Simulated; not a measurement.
Question: Valence configurations of neutral lawrencium (all share [Rn]). Calculated with a radial shooting solver on a logarithmic mesh with Libxc functionals: Dirac Kohn-Sham, PBE, spin-unpolarised, spherical densities, finite nucleus; open shells are shared between the two j in proportion to 2j + 1; Fermi nuclear charge, rms radius 5.95 fm (estimated from 0.836 A^(1/3) + 0.57 fm). Order these by energy: 5f14 7s2 7p1; 5f14 6d0.5 7s1.5 7p1; 5f14 7s1 7p2; 5f12 7s2 7p3; 5f14 6d1 7s1 7p1; 5f12 6d1 7s1 7p3; 5f13 7s2 7p2; 5f14 7s1.5 7p1.5; 5f13 6d1 7s2 7p1; 5f12 6d2 7s2 7p1.

Answer: From the lowest, in eV above it: 5f14 7s2 7p1 0.000; 5f14 6d0.5 7s1.5 7p1 1.792; 5f14 7s1.5 7p1.5 2.283; 5f14 6d1 7s1 7p1 3.611; 5f14 7s1 7p2 4.646; 5f13 6d1 7s2 7p1 13.000; 5f13 7s2 7p2 15.522; 5f12 6d2 7s2 7p1 30.003; 5f12 7s2 7p3 38.453; 5f12 6d1 7s1 7p3 39.727. NIST lists [Rn] 5f14 7s2 7p1 as the ground configuration; this level of theory agrees among the configurations tried. The energies are those of spherical spin-averaged densities, not of single terms.

Run times: 10 timed runs behind this took 0.27 to 0.33 s of wall time each (median 0.3 s), on one thread (processor not recorded).
